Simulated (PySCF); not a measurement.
Below is a simulated gas-phase Si 2p photoelectron spectrum of `F[SiH]1CCOCC1`.

Every computed line was given a Gaussian of 1.0 eV full width at half maximum and an area set by the number of equivalent atoms (split 2:1 within a doublet); the highest printed point is 100. Computed, not measured: PySCF 2.14.0, delta-SCF UKS SCAN, pcX-2 on the ionised atom, pcseg-1 elsewhere, spin-free X2C.

binding energy (eV), intensity and a bar:
```
    106.0          0 
    106.1          1 
    106.2          1 
    106.3          2 #
    106.4          4 #
    106.5          7 ##
    106.6         12 ####
    106.7         19 ######
    106.8         27 ########
    106.9         38 ###########
    107.0         50 ###############
    107.1         64 ###################
    107.2         76 #######################
    107.3         87 ##########################
    107.4         95 ############################
    107.5         99 ##############################
    107.6        100 ##############################
    107.7         97 #############################
    107.8         92 ############################
    107.9         85 #########################
    108.0         76 #######################
    108.1         66 ####################
    108.2         56 #################
    108.3         46 ##############
    108.4         37 ###########
    108.5         28 ########
    108.6         21 ######
    108.7         15 ####
    108.8         10 ###
    108.9          6 ##
    109.0          4 #
    109.1          2 #
    109.2          1 
    109.3          1 
    109.4          0 
    109.5          0
```

Q: How many maxima does the curve show, and how many computed lines lie under it?

A: The curve has 1 maximum (at 107.6 eV). Under it lie 2 lines from 1 inequivalent silicon site, drawn as a 2p3/2, 2p1/2 pair. At this width some lines have no maximum of their own.

Q: Decompose the envelope and assign each component. Numbering: `[F:1][SiH:2]1[CH2:3][CH2:4][O:5][CH2:6][CH2:7]1`.

A: 
```
position (eV)  relative area      line  atoms             environment
       107.44           0.67  Si 2p3/2    Si2  fluorine-bound silicon
       108.07           0.33  Si 2p1/2    Si2  fluorine-bound silicon
```

Q: What are the centre and the root-mean-square width of the whole band?

A: The area-weighted mean of the lines is 107.65 eV. Their own spread about it is 0.30 eV (rms) and each Gaussian has σ = 1.0/2.355 = 0.42 eV; the variances add, which gives 0.52 eV.

Shake-up satellites, vibrational structure and lifetime widths aren't simulated. Spin–orbit and ligand-field terms were added within each 2p shell after the spin-free SCF. 2p1/2 minus 2p3/2 (ligand field included): Si 0.63 eV. Isolated species at its PBE0-D3(BJ)/def2-SVP geometry (one conformer only).

Cost: the PySCF run behind this (16 atoms in its input) took 2 min (wall time) on one thread of Arm Neoverse N1, with a peak memory of 0.62 GiB. The host was shared with other jobs.
